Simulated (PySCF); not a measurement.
A PySCF run on CsAt

State: ¹Σ⁺ (singlet), closed shell.

An equivalent input (the run itself took its basis sets from the Basis Set Exchange, started from a PBE0 density and held the occupation σ 7α 7β, πx 4α 4β, πy 4α 4β, δx 1α 1β, δy 1α 1β):

```python
from pyscf import gto, scf, cc
mol = gto.M(atom='Cs 0 0 0; At 0 0 3.476', basis={'Cs': 'def2-SVP', 'At': 'def2-SVP'}, ecp={'Cs': 'def2-SVP', 'At': 'def2-SVP'},
            charge=0, spin=0, verbose=4, symmetry='C2v')
mf = scf.RHF(mol)
mf.irrep_nelec = {'A1': 16, 'A2': 2, 'B1': 8, 'B2': 8}
mf.conv_tol = 1e-9
mf.max_cycle = 60
mf.diis_space = 10
mf.kernel()
mycc = cc.CCSD(mf, frozen=[0, 1, 2, 3, 45, 46, 47, 48, 49])
mycc.run(conv_tol=1e-7, conv_tol_normt=1e-5, max_cycle=80, diis_space=8)
et = mycc.ccsd_t()
```

The SCF ended at -281.30029300 hartree. The coupled-cluster part of the log:

```
******** <class 'pyscf.cc.ccsd.CCSD'> ********
CC2 = 0
CCSD nocc = 13, nmo = 41
frozen orbitals [0, 1, 2, 3, 45, 46, 47, 48, 49]
max_cycle = 80
direct = 0
conv_tol = 1e-07
conv_tol_normt = 1e-05
diis_space = 8
diis_start_cycle = 0
diis_start_energy_diff = 1e+09
Init t2, MP2 energy = -281.447454230087  E_corr(MP2) -0.147161226095852
Init E_corr(CCSD) = -0.147161226098937
cycle = 1  E_corr(CCSD) = -0.153151631685373  dE = -0.00599040559  norm(t1,t2) = 0.035417
cycle = 2  E_corr(CCSD) = -0.155552209692748  dE = -0.00240057801  norm(t1,t2) = 0.0102264
cycle = 3  E_corr(CCSD) = -0.156131763697129  dE = -0.000579554004  norm(t1,t2) = 0.00551301
cycle = 4  E_corr(CCSD) = -0.156441785708833  dE = -0.000310022012  norm(t1,t2) = 0.00236124
cycle = 5  E_corr(CCSD) = -0.156421005004559  dE = 2.07807043e-05  norm(t1,t2) = 0.00109132
cycle = 6  E_corr(CCSD) = -0.156402650630187  dE = 1.83543744e-05  norm(t1,t2) = 0.000500507
cycle = 7  E_corr(CCSD) = -0.156402516992101  dE = 1.33638086e-07  norm(t1,t2) = 0.000119546
cycle = 8  E_corr(CCSD) = -0.156404163314189  dE = -1.64632209e-06  norm(t1,t2) = 4.96831e-05
cycle = 9  E_corr(CCSD) = -0.156404464358472  dE = -3.01044283e-07  norm(t1,t2) = 1.17351e-05
cycle = 10  E_corr(CCSD) = -0.156404409401183  dE = 5.49572886e-08  norm(t1,t2) = 4.07624e-06
CCSD converged
E(CCSD) = -281.456697413392  E_corr = -0.1564044094011834
CCSD(T) correction = -0.00268424614499452
```

T1 diagnostic 0.008, D1 0.029, 26 electrons correlated, 5 of the virtual orbitals (those above 20 hartree) left out.

Repeating this along the bond gives Re = 3.527 Å and ωe = 100 cm⁻¹.

A point of this curve took 2.9 CPU seconds beside 0.25 for the integrals (shared host).

Correlated steps freeze 4 core orbitals. Spin–orbit coupling is left out, which matters for elements this heavy, above all for dissociation energies.
